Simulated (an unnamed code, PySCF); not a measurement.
Sn(H)(NMe2) (C2H7NSn), SMILES C[N](C)[SnH] (connectivity only; charge and spin as stated), neutral, multiplicity 1. Atoms are numbered in the order given.

```xyz
11

Sn    -0.7236     0.1840     0.5004
H     -1.4627     1.1332    -0.8364
N      0.9379    -0.2418    -0.6497
C      2.0202    -1.0451    -0.1189
C      1.1797     0.1876    -2.0112
H      2.1845    -1.9612    -0.7220
H      2.9801    -0.4896    -0.1168
H      1.8103    -1.3574     0.9162
H      2.1065     0.7928    -2.0868
H      1.3113    -0.6785    -2.6920
H      0.3425     0.7930    -2.3829
```

The structure is a stationary point at B3LYP-D3(BJ)/def2-SVP. The structure was generated by enumeration; whether it is a known compound was not checked. The def2 effective core potentials stand for the cores of Sn; spin–orbit coupling is left out.

Two levels are set side by side: PBE-D3(BJ)/def2-SVP (unnamed code) and B3LYP-D3(BJ)/def2-SVP (unnamed code). Each level has its own optimised geometry; the coordinates shown are those of the second. Frequencies come from the Hessian of PySCF at each geometry. Differences are taken from unrounded values.

| quantity | B3LYP-D3(BJ) | PBE-D3(BJ) | PBE-D3(BJ) minus B3LYP-D3(BJ) |
|---|---|---|---|
| mean bond length (Å) | 1.340 | 1.347 | 0.008 |
| bond Sn1–N3 (Å) | 2.065 | 2.080 | 0.015 |
| bond N3–C4 (Å) | 1.449 | 1.450 | 0.001 |
| bond N3–C5 (Å) | 1.448 | 1.449 | 0.001 |
| bond Sn1–H2 (Å) | 1.798 | 1.810 | 0.012 |
| bond C4–H6 (Å) | 1.109 | 1.117 | 0.008 |
| bond C4–H7 (Å) | 1.109 | 1.117 | 0.008 |
| bond C4–H8 (Å) | 1.101 | 1.109 | 0.008 |
| bond C5–H9 (Å) | 1.109 | 1.118 | 0.008 |
| bond C5–H10 (Å) | 1.109 | 1.118 | 0.008 |
| bond C5–H11 (Å) | 1.098 | 1.106 | 0.008 |
| highest harmonic wavenumber (cm⁻¹) | 3134 | 3074 | -59 |
| mean harmonic wavenumber (cm⁻¹) | 1412 | 1374 | -38 |
| zero-point energy (kcal/mol) | 54.51 | 53.04 | -1.47 |

GGA bonds tend to be longer and softer than those of functionals with exact exchange. Differences between two approximate levels are no errors against the true value.
